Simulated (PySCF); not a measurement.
**Ds⁹⁹⁺: ionisation energy**

Ds⁹⁹⁺ [Ne] 3s1 [3s1/2^1, M_J = 1/2] → Ds¹⁰⁰⁺ [Ne], as a difference of total energies. Calculation: PySCF 2.14, in an even-tempered Gaussian basis (16 s from 50 bohr⁻², ratio 2.4; 15 p from 65 bohr⁻², ratio 2.4; 4 d from 200 bohr⁻², ratio 2.6; 4 f from 310 bohr⁻², ratio 2.6); the two-component X2C-1e Hamiltonian. Correlated levels: 1s2 frozen; the 42 highest virtual spinors dropped. "Screened" scales the spin-orbit matrix elements by Boettger's factors to mimic the two-electron term; Breit and QED terms are absent.

```
                    method  ionisation energy (eV)
           GHF (spin-free)                 19417.6
          GMP2 (spin-free)                 19418.7
 GHF (screened spin-orbit)                 19407.7
GMP2 (screened spin-orbit)                 19408.8
```

Breit and QED terms and the two-electron picture change are absent.

For comparison: 19400 ± 500 eV (theoretical estimate listed by NIST; NIST Atomic Spectra Database, ionization energies).
